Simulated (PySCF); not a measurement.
# Vertical ionisation from total energies

System: CF$_{2}$ (SMILES F[C]F), singlet, at a GFN2-xTB geometry. Level: SVWN5/6-31G (PySCF). Sums are taken with unrounded values, so a last digit can differ.

Total energies at one geometry, open shells unrestricted:

```tsv
state	E (Eh)
charge +0, multiplicity 1	-236.00572
charge +1, multiplicity 2	-235.57149
charge +0, multiplicity 3	-235.91661
```

The neutral's highest filled level lies at -6.65 eV.

### Question
Work out the vertical ionisation energy, the singlet-triplet gap and compare with the orbital energy.

### Answer
IP = E(+1) - E(0) = 0.43423 Eh × 27.2114 eV/Eh = 11.82 eV. The triplet lies 0.08911 Eh = 2.42 eV above the singlet. The orbital estimate -ε(HOMO) = 6.65 eV lies 5.16 eV below this method's own energy difference; for the exact functional the two agree, and approximate functionals with little or no exact exchange put the level too high. All are values of this method in this basis, for the states on which the SCF converged; none is measured.
